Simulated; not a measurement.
The bromine ion Br3+, configuration [Ar] 3d10 4s1.75 4p2 4f0.25 (fractional occupations, a model configuration). All-electron calculation, scalar-relativistic Kohn-Sham, exchange-only PBE, spin-unpolarised, spherical densities, point nucleus. Program: a radial shooting solver on a logarithmic mesh with Libxc functionals.

Unscreened Slater integrals over Kohn-Sham orbitals (cm^-1).

integral,value
"F0(4f,4f)",44329
"F2(4f,4f)",23675
"F4(4f,4f)",15521
"F6(4f,4f)",11384
"F0(4f,4p)",55764
"F2(4f,4p)",16134
"G2(4f,4p)",8974.6
"G4(4f,4p)",5890.6
"F0(4f,4s)",56201
"G3(4f,4s)",4958.0
"F0(4f,3d)",56861
"F2(4f,3d)",2771.4
"F4(4f,3d)",556.56
"G1(4f,3d)",469.78
"G3(4f,3d)",263.94
"G5(4f,3d)",179.41
"F0(4p,4p)",112320
"F2(4p,4p)",59543
"F0(4p,4s)",119360
"G1(4p,4s)",80405
"F0(4p,3d)",144990
"F2(4p,3d)",32230
"G1(4p,3d)",11166
"G3(4p,3d)",10333
"F0(4s,4s)",128200
"F0(4s,3d)",162560
"G2(4s,3d)",14825
"F0(3d,3d)",342930
"F2(3d,3d)",164020
"F4(3d,3d)",103150

Derived for the open shells (J is the average intra-shell exchange parameter used in DFT+U). 4p: J = F2/5 = 11910 cm^-1; in LS coupling 1D lies 6 F2/25 = 14290 cm^-1 above 3P. 4f: F4/F2 = 0.656, F6/F2 = 0.481, J = (286 F2 + 195 F4 + 250 F6)/6435 = 1965 cm^-1.

Timing: the run behind this took 0.14 s of wall time on one thread (processor not recorded).
